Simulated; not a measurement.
The curium anion Cm- inside a hard spherical wall (all orbitals vanish at R), configuration held at [Rn] 5f7 6d2 7s2 and not refilled when levels cross. Calculated with a radial shooting solver on a logarithmic mesh with Libxc functionals: scalar-relativistic Kohn-Sham, r2SCAN, spin-polarised, spherical densities, finite nucleus; open shells are filled with parallel spins first (spin-orbit coupling, left out, can overturn this in heavy ions); meta-GGA in the generalised Kohn-Sham scheme; Fermi nuclear charge, rms radius 5.8153 fm. Eigenvalues in eV for spin up, with the zero of energy where the potential of the charges vanishes at infinity; a dash marks a level that is unbound or too diffuse for the functional's potential to be trusted. A positive occupied level is held by the wall or, in an anion where self-interaction has pushed it up, behind a barrier. The pressure on the wall is -dE/dV.

R (bohr)  E (hartree)  kinetic (hartree)    e(6p)   e(5f)   e(7s)  e(7p, empty)   e(6d)  e(7d, empty)  pressure (GPa)
20        -31203.2688          37341.219  -23.070  -3.662  -0.875         1.735   1.802         2.411         0.00215
15        -31203.2664          37341.214  -22.662  -3.247  -0.601         2.170   2.130         3.726         0.00843
10        -31203.2504          37341.280  -21.649  -2.223   0.093         3.305   2.980         7.200           0.226
8         -31203.2105          37341.451  -20.346  -0.897   1.068         4.928   4.105        11.073            1.35
7         -31203.1559          37341.666  -19.178   0.305   2.095         6.650   5.172        14.716            3.74
5         -31202.7366          37343.201  -14.710   5.106   8.011        16.346  10.021        32.010            44.4
4         -31201.8224          37346.720   -9.612  10.957  18.317        32.070  16.738        55.728             239
3.5       -31200.6015          37351.567   -4.628  16.699  30.233        48.934  23.740        78.872             671
3         -31197.8042          37362.498    4.598  26.809  54.039        80.400  36.921        119.34            2200
2.5       -31190.5521          37389.330   24.217  45.880  105.97        144.61  64.845        197.18            8690

Run times: 10 timed runs behind this needed 0.3 to 0.55 s of wall time each (median 0.34 s), on one thread (processor not recorded).
